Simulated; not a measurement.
A geometry optimisation was started from the structure below. SnBr3 (intended: SMILES [Br][Sn]([Br])[Br]), bond Sn1-Br4 stretched by 0.5 A.

```xyz
4

Sn    -0.4460     0.3661     0.5985
Br    -1.8468    -1.5691    -0.4733
Br    -0.0490     2.0814    -1.3233
Br     2.3418    -0.8785     1.1981
```
Charge 0, spin multiplicity 2.

Calculation: PBE0/def2-TZVP with def2 ECPs, unrestricted.

After 9 energy evaluations the energy has fallen by 23.2 kcal/mol and the intended bonds are there. Against the start: Newly counted as bonds: Sn1–Br4 (3.11 → 2.49 Å). The end point (C3v): minimum.

Final geometry:
Bonds (Å): Sn1–Br2 2.493, Sn1–Br3 2.493, Sn1–Br4 2.493; angles (°): Br2–Sn1–Br3 108.6, Br2–Sn1–Br4 108.6, Br3–Sn1–Br4 108.6.

At the end point <S²> = 0.75. Spin–orbit coupling is left out, which matters for heavy atoms. Bonds are judged by distance (1.2 times the sum of covalent radii, 1.32 for bridging hydrogen, 1.5 where pieces are held stiffly; atoms across a flat four-ring of two O, N, S or halogen bridges, and doubly bridged s-block atoms, are not joined).
